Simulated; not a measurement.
K10+, configuration [He] 2s2 2p5. All-electron calculation, scalar-relativistic Kohn-Sham, r2SCAN, spin-polarised, spherical densities, finite nucleus; open shells are filled with parallel spins first; meta-GGA in the generalised Kohn-Sham scheme; Fermi nuclear charge, rms radius 3.4349 fm. Program: a radial shooting solver on a logarithmic mesh with Libxc functionals.

Local quantities along the radius. ELF = 1/(1 + alpha^2) is the electron localisation function; alpha = (tau - tau_W)/tau_unif compares the Pauli kinetic energy density with that of the uniform gas (summed over spins). tau is taken from the large components.

```
   r/bohr * ELF (the largest magnitude, 1, reaches the edge; | marks zero)
 0.002958 |                                                      *
 0.003701 |                                                      *
  0.00463 |                                                      *
 0.005839 |                                                      *
 0.007306 |                                                      *
  0.00914 |                                                      *
  0.01143 |                                                      *
  0.01431 |                                                      *
  0.01804 |                                                      *
  0.02257 |                                                      *
  0.02824 |                                                      *
  0.03533 |                                                      *
   0.0442 |                                                      *
  0.05574 |                                                     *
  0.06973 |                                                 *
  0.08724 |                                     *
   0.1091 |                   *
   0.1365 |           *
   0.1722 |                 *
   0.2154 |                                 *
   0.2695 |                                           *
   0.3372 |                                               *
   0.4218 |                                               *
   0.5278 |                                           *
   0.6656 |                              *
   0.8327 |         *
    1.042 |*
    1.303 *
     1.63 *
```

On this mesh the ELF has minima near r = 0.14 bohr, which separate the shells, and maxima near 0.38 (0.87).

Self-consistent cycle (total energy in hartree, residual of the potential): 1: -551.865318, 1e+01; 2: -553.756534, 8e+00; 3: -555.269012, 2e-01; 4: -555.271310, 9e-02; 5: -555.271669, 4e-03; 6: -555.271672, 8e-04; 7: -555.271674, 3e-05; 8: -555.271674, 3e-05; 9: -555.271674, 2e-05; 10: -555.271674, 1e-06.

Cost: the calculation behind this took 0.12 s of wall time on one thread (processor not recorded).
